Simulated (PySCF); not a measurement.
The aim was a calculation of H₄GeS₂, singlet, geometry from GFN2-xTB with CASSCF(8,6)/STO-3G in PySCF.

Here is a job for PySCF.
```python
from pyscf import gto, scf, mcscf
import numpy

mol = gto.M(
    atom='''
Ge   -0.61390247   -0.08153311    0.02470235
S     0.42409108    1.77348456    0.64700917
S     0.81915685   -1.60836734   -0.69703526
H    -1.38795751   -0.56275611    1.23166097
H    -1.57941244    0.16865621   -1.11225926
H     1.11726423    1.88045741   -0.48025280
H     1.60301782   -1.51917354    0.37079347
''',
    basis='sto-3g',
    verbose=4,
)

mf = scf.RHF(mol)
mf.kernel()
mc = mcscf.CASSCF(mf, 8, 6)
mc.fix_spin_(ss=0.0)
mc.kernel()
occ = numpy.linalg.eigvalsh(mc.fcisolver.make_rdm1(mc.ci, mc.ncas, mc.nelecas))[::-1]
ss = mc.fcisolver.spin_square(mc.ci, mc.ncas, mc.nelecas)[0]
print('natural occupations', occ.round(4), ' <S^2>', round(ss, 4))
```

Output, abridged:

```
PySCF version 2.14.0

[INPUT] verbose = 4
[INPUT] num. atoms = 7
[INPUT] num. electrons = 68
[INPUT] charge = 0
[INPUT] spin (= nelec alpha-beta = 2S) = 0
[INPUT] symmetry False subgroup None
[INPUT] Mole.unit = angstrom
[INPUT] Symbol           X                Y                Z      unit          X                Y                Z       unit  Magmom
[...]
nuclear repulsion = 346.36311075912
number of shells = 22
number of NR pGTOs = 120
number of NR cGTOs = 40
basis = sto-3g
ecp = {}

******** <class 'pyscf.scf.hf.RHF'> ********
method = RHF
initial guess = minao
damping factor = 0
level_shift factor = 0
DIIS = <class 'pyscf.scf.diis.CDIIS'>
diis_start_cycle = 1
diis_space = 8
diis_damp = 0
SCF conv_tol = 1e-09
SCF conv_tol_grad = None
SCF max_cycles = 50
direct_scf = True
direct_scf_tol = 1e-13
Set gradient conv threshold to 3.16228e-05
Initial guess from minao.
init E= -2837.31215464599
[...]
cycle= 1 E= -2840.42231744851  delta_E= -3.11  |g|= 0.39  |ddm|= 3.13
[...]
cycle= 2 E= -2840.48440626012  delta_E= -0.0621  |g|= 0.0393  |ddm|= 0.714
[...]
cycle= 3 E= -2840.48538419848  delta_E= -0.000978  |g|= 0.0096  |ddm|= 0.0911
[...]
cycle= 4 E= -2840.48545488845  delta_E= -7.07e-05  |g|= 0.00148  |ddm|= 0.0302
[...]
cycle= 5 E= -2840.48545668366  delta_E= -1.8e-06  |g|= 0.000215  |ddm|= 0.00503
[...]
cycle= 6 E= -2840.4854567172  delta_E= -3.35e-08  |g|= 3.42e-05  |ddm|= 0.000661
[...]
cycle= 7 E= -2840.4854567182  delta_E= -1e-09  |g|= 9.16e-06  |ddm|= 0.000112
[...]
cycle= 8 E= -2840.4854567183  delta_E= -9.91e-11  |g|= 1.75e-06  |ddm|= 4.39e-05
[...]
Extra cycle  E= -2840.48545671831  delta_E= -4.55e-12  |g|= 8.58e-07  |ddm|= 5.87e-06
converged SCF energy = -2840.48545671831

******** <class 'pyscf.mcscf.mc1step.CASSCF'> ********
CAS (3e+3e, 8o), ncore = 31, nvir = 1
max_cycle_macro = 50
max_cycle_micro = 4
conv_tol = 1e-07
conv_tol_grad = None
orbital rotation max_stepsize = 0.02
orbital rotation threshold for CI restart = 0.01
augmented hessian ah_max_cycle = 30
augmented hessian ah_conv_tol = 1e-12
augmented hessian ah_linear dependence = 1e-14
augmented hessian ah_level shift = 1e-08
augmented hessian ah_start_tol = 2.5
augmented hessian ah_start_cycle = 3
augmented hessian ah_grad_trust_region = 3
kf_trust_region = 3
kf_interval = 4
ci_response_space = 4
ci_grad_trust_region = 3
with_dep4 0
natorb = False
canonicalization = True
sorting_mo_energy = False
ao2mo_level = 2
internal_rotation = False
[...]
CASCI E = -2840.49486421062  S^2 = 0.0000000
[...]
               |grad[o]|=0.0053  |grad[c]|=0.0118  |ddm|= 0.01  |maxRot[o]|=0.162
macro iter   8 ( 21 JK    4 micro), CASSCF E = -2840.52060943382  dE = -6.59771833e-03  S^2 = 0.0000000
               |grad[o]|=0.00646  |grad[c]|=0.0394  |ddm|=0.0496  |maxRot[o]|=0.226
macro iter   9 ( 21 JK    4 micro), CASSCF E = -2840.52568162983  dE = -5.07219601e-03  S^2 = 0.0000000
               |grad[o]|=0.0117  |grad[c]|=0.0339  |ddm|=0.00823  |maxRot[o]|=0.171
macro iter  10 ( 21 JK    4 micro), CASSCF E = -2840.52840381414  dE = -2.72218431e-03  S^2 = 0.0000000
               |grad[o]|=0.0113  |grad[c]|=0.0153  |ddm|=0.00711  |maxRot[o]|=0.278
macro iter  11 ( 21 JK    4 micro), CASSCF E = -2840.52961278947  dE = -1.20897532e-03  S^2 = 0.0000000
               |grad[o]|=0.00695  |grad[c]|=0.00598  |ddm|=0.00368  |maxRot[o]|=0.311
macro iter  12 ( 14 JK    4 micro), CASSCF E = -2840.52983957449  dE = -2.26785023e-04  S^2 = 0.0000000
               |grad[o]|=0.0033  |grad[c]|=0.00389  |ddm|=0.00216  |maxRot[o]|=0.0479
macro iter  13 ( 14 JK    4 micro), CASSCF E = -2840.52993387885  dE = -9.43043642e-05  S^2 = 0.0000000
               |grad[o]|=0.00169  |grad[c]|=0.00233  |ddm|=0.00138  |maxRot[o]|=0.0503
macro iter  14 ( 13 JK    3 micro), CASSCF E = -2840.52996175864  dE = -2.78797825e-05  S^2 = 0.0000000
               |grad[o]|=0.000733  |grad[c]|=0.000754  |ddm|=0.000716  |maxRot[o]|=0.113
macro iter  15 (  9 JK    2 micro), CASSCF E = -2840.52996348343  dE = -1.72479486e-06  S^2 = 0.0000000
               |grad[o]|=0.000175  |grad[c]|=0.000289  |ddm|=0.000207  |maxRot[o]|=0.0183
macro iter  16 (  3 JK    1 micro), CASSCF E = -2840.52996357296  dE = -8.95320227e-08  S^2 = 0.0000000
               |grad[o]|=9.74e-05  |grad[c]|=0.000182  |ddm|=2.4e-05  |maxRot[o]|=0.0112
macro iter  17 (  1 JK    1 micro), CASSCF E = -2840.52996357297  dE = -4.09272616e-12  S^2 = 0.0000000
               |grad[o]|=2.22e-05  |grad[c]|=3.82e-06  |ddm|=    0  |maxRot[o]|=    0
1-step CASSCF converged in  17 macro (277 JK  59 micro) steps
CASSCF canonicalization
Density matrix diagonal elements [1.97214567 1.97727274 1.97151641 0.02870356 0.01952403 0.01176739
 0.01167265 0.00739756]
CASSCF energy = -2840.52996357297
CASCI E = -2840.52996357297  E(CI) = -6.99519208803122  S^2 = 0.0000000
natural occupations [1.9783e+00 1.9734e+00 1.9695e+00 3.0900e-02 2.7300e-02 1.9300e-02
 1.1000e-03 3.0000e-04]  <S^2> 0.0
```

Task: Diagnose this run.

Result: The numbers of orbitals and electrons are swapped; PySCF takes orbitals first. The run ends without an error, but with the wrong result: -2840.52996 Eh against -2840.51134 Eh for the correct input (-11.68 kcal/mol). Mend: CASSCF(mf, 6, 8).
```diff
 mf.kernel()
-mc = mcscf.CASSCF(mf, 8, 6)
+mc = mcscf.CASSCF(mf, 6, 8)
 mc.fix_spin_(ss=0.0)
```
